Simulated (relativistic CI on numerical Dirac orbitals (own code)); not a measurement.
## Fr VIII: q coefficients and field-shift factors

Calculated at this level of theory: Dirac-Coulomb-Breit CI, orbitals from a KLI potential per configuration, derivatives by finite differences, unscaled Slater integrals, QED left out (own radial code, finite nucleus).

Configurations in the expansion (outside the closed core [Xe] 4f14 5d10): 6s2, 6s 6p, 6p2, 6s 6d, 5f2, 6s 5f, 6s 6f, 6d2. Levels of other configurations are missing.

With x = (α/α₀)² − 1 an excitation energy changes as ω = ω₀ + qx; K = 2q/ω₀ is the relative enhancement. Terms are leading LS components, so labels can repeat. The field-shift factor is F = δν/δ⟨r²⟩ for the transition from the lowest level.

Lowest level 6s2 1S_0.

| Level | ω₀ (cm⁻¹) | q (cm⁻¹) | F (GHz/fm²) |
| --- | --- | --- | --- |
| 6s 6p 3P°_0 | 105697 | 25750 | -297 |
| 6s 6p 3P°_1 | 116756 | 34250 | -301 |
| 6s 6p 3P°_2 | 165498 | 109200 | -330 |
| 6s 6p 1P°_1 | 202905 | 98310 | -309 |
| 6p2 3P_0 | 258496 | 64410 | -607 |
| 6p2 1D_2 | 304095 | 137000 | -596 |
| 6p2 3P_1 | 304499 | 138700 | -636 |
| 6s 5f 3F°_2 | 306027 | 132900 | -326 |
| 6s 5f 3F°_3 | 306709 | 133200 | -326 |
| 6s 5f 3F°_4 | 307758 | 133700 | -325 |
| 6s 5f 1F°_3 | 319961 | 135700 | -331 |
| 6s 6d 3D_1 | 349145 | 112500 | -320 |
| 6s 6d 3D_2 | 349175 | 143700 | -431 |
| 6s 6d 3D_2 | 354705 | 151700 | -436 |
| 6s 6d 3D_3 | 357415 | 120900 | -320 |
| 6p2 1S_0 | 385413 | 213800 | -653 |
| 6s 6d 1D_2 | 388962 | 152700 | -461 |
| 6s 6f 3F°_2 | 532566 | 117200 | -308 |
| 6s 6f 3F°_3 | 532860 | 117300 | -308 |
| 6s 6f 3F°_4 | 533796 | 118200 | -308 |
| 6s 6f 1F°_3 | 534695 | 118300 | -308 |
| 5f2 3H_4 | 611534 | 268400 | -667 |
| 5f2 3H_5 | 612901 | 269200 | -666 |

At this charge configurations can still be misplaced by up to about 7 % of their energy. Levels and lines within the n = 5 or 6 shells can be off by up to 10 % or somewhat more, and those that change n by about 2 %, since core polarisation is missing. Levels that differ in their count of f electrons can be misplaced by several ten thousand cm⁻¹, since the correlation energy of f electrons is missing or only estimated; rates across such gaps can be off by orders of magnitude.

Q: Which transition from the lowest level has the largest |K|?

A: 6s 6p 3P°_2 at 165498 cm⁻¹, K = 1.32.
